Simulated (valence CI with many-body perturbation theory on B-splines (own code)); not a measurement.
**Missing levels of Rf XCII**

Computed by configuration interaction combined with many-body perturbation theory (CI+MBPT): three valence electrons over a frozen Dirac-Fock core [Ne], a basis of 11 s, 11 p, 9 d, 7 f, 5 g, 2 h, 1 i functions for each j, with the one-electron correlation potential Σ1 (screened to all orders), the two-electron term Σ2, the three-electron term Σ3, Breit, model QED; selected single and double excitations, second order for the rest (own B-spline code, finite nucleus).

No measured spectrum was set against this ion. As an estimate, large intervals hold to a few tenths of a per cent, small ones and those within an open d or f shell to about a per cent.

| Level | E (eV) |
| --- | --- |
| (3s^2 3p1/2) J=1/2 | 0.0 |
| (3s 3p1/2^2) J=1/2 | 299.8 |
| (3s^2 3p3/2) J=3/2 | ? |
| (3s 3p1/2 3p3/2) J=3/2 [a] | 2249.8 |
| (3s 3p1/2 3p3/2) J=5/2 | ? |
| (3s 3p1/2 3p3/2) J=3/2 [b] | 2300.8 |
| (3s 3p1/2 3p3/2) J=1/2 | 2326.4 |
| (3s^2 3d3/2) J=3/2 | 2376.0 |
| (3s 3p1/2 3d3/2) J=3/2 [a] | ? |
| (3s 3p1/2 3d3/2) J=5/2 | 2603.4 |
| (3p1/2^2 3p3/2) J=3/2 | 2606.9 |
| (3s 3p1/2 3d3/2) J=1/2 | 2649.5 |
| (3s 3p1/2 3d3/2) J=3/2 [b] | 2672.9 |
| (3s^2 3d5/2) J=5/2 | 2741.7 |
| (3p1/2^2 3d3/2) J=3/2 | 2931.2 |
| (3s 3p1/2 3d5/2) J=5/2 [a] | ? |
| (3s 3p1/2 3d5/2) J=7/2 | ? |
| (3s 3p1/2 3d5/2) J=5/2 [b] | 3036.5 |
| (3s 3p1/2 3d5/2) J=3/2 | ? |
| (3p1/2^2 3d5/2) J=5/2 | 3350.1 |

Levels are named by their leading jj configuration (3d3/2^4 stands for four electrons in 3d with j = 3/2), which in mixed levels can hold well under half, so a name can repeat and another be missing. Letters in brackets count levels of one name in rising energy.

The levels stand in rising order. What does the calculation give for the missing energies?

(3s^2 3p3/2) J=3/2 2002.0; (3s 3p1/2 3p3/2) J=5/2 2279.3; (3s 3p1/2 3d3/2) J=3/2 [a] 2571.5; (3s 3p1/2 3d5/2) J=5/2 [a] 2995.3; (3s 3p1/2 3d5/2) J=7/2 3020.3; (3s 3p1/2 3d5/2) J=3/2 3040.5.

The calculation behind this took 98 s of wall time on one thread of Arm Neoverse V1. The host was shared, so the time is rough.
